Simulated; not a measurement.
Species: C₄H₈, charge 0, singlet. C4H8 (but-1-ene, SMILES C(C=C)C).
B3LYP-D3(BJ)/def2-TZVP minimum from the program:
```xyz
12

C      1.7834     0.2523     0.5105
C      0.5623     0.6179     0.1424
C     -0.3753    -0.2043    -0.6869
C     -1.6806    -0.5264     0.0483
H      2.2021    -0.7023     0.2110
H      2.4098     0.8907     1.1203
H      0.1806     1.5831     0.4689
H     -0.6137     0.3417    -1.6066
H      0.1211    -1.1295    -0.9907
H     -1.4842    -1.1101     0.9493
H     -2.3582    -1.0982    -0.5881
H     -2.1965     0.3878     0.3502
```
Charge 0, spin multiplicity 1.

Total energies in cc-pVDZ, 24 correlated electrons, 4 frozen orbitals. Open shells are spin-unrestricted; no spin-orbit coupling. Cores are frozen in correlated methods. No relativity.

| method | program | energy (Eh) | minus CCSDT(Q) (mEh) |
|---|---|---|---|
| HF | unnamed code | -156.11952 | 636.83 |
| MP2 | unnamed code | -156.67976 | 76.59 |
| CCSD | unnamed code | -156.73464 | 21.71 |
| CCSD(T) | unnamed code | -156.75417 | 2.18 |
| CCSDT(Q) | unnamed code | -156.75635 | 0.00 |

Rough core times of the program's runs on a shared machine: CCSD(T) under 20 s, CCSDT(Q) 50 min.
